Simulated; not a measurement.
Reaction (ligand exchange at the Si–O bond): `CO[SiH](N)F` + NH₃ → `N[SiH](N)F` + CH₃OH

Program: an electronic-structure code. Geometries: PBE0-D4/def2-TZVP. ΔE: electronic, gas phase. CCSD(T)/CBS is the MP2 limit (def2-TZVPP, def2-QZVPP) plus CCSD(T) − MP2 in def2-TZVPP, frozen cores. This one scheme is used for every species. DFT in def2-TZVPP. B3LYP here is the variant with VWN-RPA as its local correlation; programs differ in this. One conformer a species, not always the lowest.

(1) Is it downhill or uphill in electronic energy at CCSD(T)/CBS, and by how much? (Best estimate.)

(2) What do these levels give: revPBE-D4, r2SCAN-D4, PBE0-D4, B3LYP-D4, PBE-QIDH, PBE0, B3LYP, r2SCANh, RPA@PBE/def2-TZVPP, MP2/def2-SVP, CCSD(T)/def2-SVP, CCSD(T)/def2-TZVPP? (Best estimate.)

Largest T1 diagnostic among the species: 0.011.

Results:

(1) The program gave: Uphill: ΔE = +44.0 kJ/mol.

(2) Computed: revPBE-D4 39.5, r2SCAN-D4 44.4, PBE0-D4 40.2, B3LYP-D4 45.3, PBE-QIDH 41.8, PBE0 38.7, B3LYP 42.9, r2SCANh 43.5, RPA@PBE/def2-TZVPP 45.7, MP2/def2-SVP 43.7, CCSD(T)/def2-SVP 43.8, CCSD(T)/def2-TZVPP 45.0 kJ/mol.

Leaving LDA and LC-ωPBE aside and taking each functional with its dispersion term where it has one, the values, not all of them listed here, spread over 7.3 kJ/mol, from revPBE-D4 to BHLYP-D4.

Wall times of runs on species here (4 to 11 atoms): LC-wPBE/def2-TZVPP single point, 0.75 s on 2 threads; PBE0-D4/def2-TZVP vibrational analysis (4 runs), 7.5 s to 1.8 min each on 2 to 4 threads. The processor was AMD EPYC 7R13 (where recorded). Some hosts were shared, and the program was a development build.
